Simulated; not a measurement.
Tb+, configuration [Xe] 4f9 6s1. Method: scalar-relativistic Kohn-Sham, PBE, spin-polarised, spherical densities, finite nucleus; open shells are filled with parallel spins first (spin-orbit coupling, left out, can overturn this in heavy ions); Fermi nuclear charge, rms radius 5.06 fm; computed with a radial shooting solver on a logarithmic mesh with Libxc functionals.

Unscreened Slater integrals over Kohn-Sham orbitals (cm^-1). They are taken over the spin-up orbitals.

integral    value
F0(6s,6s)   53159
F0(6s,4f)   69002
G3(6s,4f)  2677.0
F0(6s,5p)   66008
G1(6s,5p)  5183.2
F0(6s,5s)   67083
G0(6s,5s)  2701.9
F0(4f,4f)  234720
F2(4f,4f)  108310
F4(4f,4f)   67357
F6(4f,4f)   48295
F0(4f,5p)  150960
F2(4f,5p)   52488
G2(4f,5p)   29156
G4(4f,5p)   21993
F0(4f,5s)  171190
G3(4f,5s)   33742
F0(5p,5p)  126730
F2(5p,5p)   67919
F0(5p,5s)  136490
G1(5p,5s)   90575
F0(5s,5s)  149490

Derived for the open shells (J is the average intra-shell exchange parameter used in DFT+U). 4f: F4/F2 = 0.622, F6/F2 = 0.446, J = (286 F2 + 195 F4 + 250 F6)/6435 = 8731 cm^-1.

Timing: the run behind this took 0.32 s (wall time) on one thread (processor not recorded).
